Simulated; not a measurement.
Gas-phase electronic energies from the program, PBE0-D4/def2-TZVP geometries. CCSD(T)/CBS is the MP2 limit (def2-TZVPP, def2-QZVPP) plus CCSD(T) − MP2 in def2-TZVPP, frozen cores. Functionals use def2-TZVPP. B3LYP here is the variant with VWN-RPA as its local correlation; programs differ in this. For Ge outer-core shells are correlated without core-valence functions, which leaves a few kJ/mol of doubt a bond. Scalar relativity is left out up to krypton. Each species was taken in one conformer, which may not be the lowest.

Consider the redistribution: `BB(C)[SiH2]F` + `[NH2][GeH2][CH2]Cl` → `BB(C)CCl` + `[NH2][GeH2][SiH2]F`.

`BB(C)[SiH2]F`:

Cartesian coordinates in Å:
```
B -1.201 -0.946 1.068
B -0.264 -0.266 -0.061
C -0.023 -0.581 -1.575
Si 0.862 1.255 0.666
F 0.737 1.484 2.253
H -0.811 -1.841 1.767
H -2.280 -0.497 1.342
H -0.896 -0.988 -2.089
H 0.403 0.230 -2.171
H 0.728 -1.386 -1.569
H 2.302 1.014 0.369
H 0.444 2.522 0.001
```

`[NH2][GeH2][CH2]Cl`:

```xyz
10

N     0.195   -1.633   -0.765
Ge   -0.351    0.118   -0.758
C     0.155    1.074    0.896
Cl   -0.460    0.180    2.312
H    -0.139   -2.160    0.031
H     1.196   -1.754   -0.831
H    -1.883    0.135   -0.858
H     0.318    0.816   -1.956
H     1.237    1.147    1.000
H    -0.269    2.078    0.930
```

`BB(C)CCl`:

Z-matrix (Å, degrees):
```
C
B 1 1.566
H 1 1.093 2 114.6
H 1 1.092 2 114.0 3 126.8
H 1 1.100 2 106.0 3 -117.4
C 2 1.570 1 118.5 3 21.3
B 2 1.658 1 127.1 3 -160.4
Cl 6 1.802 2 112.0 1 174.8
H 6 1.093 2 112.8 1 53.9
H 6 1.094 2 110.8 1 -66.0
H 7 1.199 2 122.4 1 -86.2
H 7 1.200 2 121.5 1 93.5
```

`[NH2][GeH2][SiH2]F`:

Cartesian coordinates in Å:
```
N -0.791 -0.858 -1.464
Ge -0.827 0.320 -0.042
Si 1.350 0.374 0.929
F 2.400 1.055 -0.075
H -0.573 -1.810 -1.201
H -1.647 -0.869 -2.003
H -1.848 -0.055 1.066
H -1.242 1.683 -0.621
H 1.831 -1.003 1.222
H 1.347 1.163 2.188
```

Task: Is it downhill or uphill in electronic energy at CCSD(T)/CBS, and by how much? (Best estimate.)

Result: The calculation gave: Downhill: ΔE = -0.32 eV.

Task: What do these levels give: B3LYP-D4, B3LYP, MP2/def2-TZVPP, CCSD(T)/def2-TZVPP, SCS-MP2/def2-QZVPP, HF/CBS(def2)? (Estimate.)

Result: The calculation gave: B3LYP-D4 -0.33, B3LYP -0.34, MP2/def2-TZVPP -0.31, CCSD(T)/def2-TZVPP -0.31, SCS-MP2/def2-QZVPP -0.33, HF/CBS(def2) -0.40 eV.

Largest T1 diagnostic among the species: 0.013.

In def2-TZVPP, CCSD(T) changes the Hartree–Fock value by +0.09 eV (the triples alone add +0.02 eV) and MP2 changes it by +0.08 eV.

Wall-clock times of runs on species here (10 to 12 atoms): PBE0-D4/def2-TZVPP single point (4 runs), 2.7 to 3.6 s each; B3LYP-D4/def2-TZVPP single point (4 runs), 4.4 to 6 s each; MP2/def2-QZVPP single point (4 runs), 21 to 27 s each; PBE0-D4/def2-TZVP relaxation (4 runs), 25 to 51 s each; CCSD(T)/def2-TZVPP single point (4 runs), 1.7 to 2.9 min each; PBE0-D4/def2-TZVP vibrational analysis, 3.1 min. They ran on 4 threads of Arm Neoverse V1 or Intel Xeon Platinum 8259CL. The hosts were shared, and the program was a development build.
